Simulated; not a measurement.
All-electron atom: Tc I in [Kr] 4d5 5s2. Calculated with a radial shooting solver on a logarithmic mesh with Libxc functionals: scalar-relativistic Kohn-Sham, LDA (Slater exchange, Perdew-Wang correlation), spin-polarised, spherical densities, point nucleus; open shells are filled with parallel spins first (spin-orbit coupling, left out, can overturn this in heavy ions).

Unscreened Slater integrals over Kohn-Sham orbitals (cm^-1). They are taken over the spin-up orbitals.

| integral | value |
|---|---|
| F0(5s,5s) | 62304 |
| F0(5s,4d) | 75410 |
| G2(5s,4d) | 15431 |
| F0(5s,4p) | 79218 |
| G1(5s,4p) | 5024.5 |
| F0(5s,4s) | 79962 |
| G0(5s,4s) | 3217.8 |
| F0(4d,4d) | 117980 |
| F2(4d,4d) | 57763 |
| F4(4d,4d) | 37323 |
| F0(4d,4p) | 137170 |
| F2(4d,4p) | 65212 |
| G1(4d,4p) | 80513 |
| G3(4d,4p) | 48800 |
| F0(4d,4s) | 141600 |
| G2(4d,4s) | 57183 |
| F0(4p,4p) | 168350 |
| F2(4p,4p) | 88182 |
| F0(4p,4s) | 176610 |
| G1(4p,4s) | 119470 |
| F0(4s,4s) | 186370 |

Derived for the open shells (J is the average intra-shell exchange parameter used in DFT+U). 4d: Racah B = F2/49 - 5 F4/441 = 755.7 cm^-1, C = 35 F4/441 = 2962 cm^-1, C/B = 3.92, F4/F2 = 0.646, J = (F2 + F4)/14 = 6792 cm^-1.

Run time: the run behind this needed 0.26 s of wall time on one thread (processor not recorded).
